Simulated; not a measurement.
The numbers below are computed, except where a source is named.
Species: Ts I. Configuration: [Rn] 5f14 6d10 7s2 7p5 (a chosen configuration; the ground configuration is not known). Code: a radial shooting solver on a logarithmic mesh with Libxc functionals. Model: Dirac Kohn-Sham, PBE, spin-unpolarised, spherical densities, finite nucleus; open shells are shared between the two j in proportion to 2j + 1; Fermi nuclear charge, rms radius 6.13 fm (estimated from 0.836 A^(1/3) + 0.57 fm).

Unscreened Slater integrals over Kohn-Sham orbitals (cm^-1). Large and small components are both included.

F0(7p3/2,7p3/2): 63089
F2(7p3/2,7p3/2): 33766
F0(7p3/2,7p1/2): 72391
G2(7p3/2,7p1/2): 30003
F0(7p3/2,7s1/2): 75241
G1(7p3/2,7s1/2): 29123
F0(7p3/2,6d5/2): 78575
F2(7p3/2,6d5/2): 24680
G1(7p3/2,6d5/2): 8862.2
G3(7p3/2,6d5/2): 7510.4
F0(7p1/2,7p1/2): 89759
F0(7p1/2,7s1/2): 96276
G1(7p1/2,7s1/2): 64915
F0(7p1/2,6d5/2): 105070
G3(7p1/2,6d5/2): 24298
F0(7s1/2,7s1/2): 104820
F0(7s1/2,6d5/2): 117520
G2(7s1/2,6d5/2): 41066
F0(6d5/2,6d5/2): 141780
F2(6d5/2,6d5/2): 76320
F4(6d5/2,6d5/2): 51800

The calculation behind this needed 0.23 s of wall time on one thread (processor not recorded).
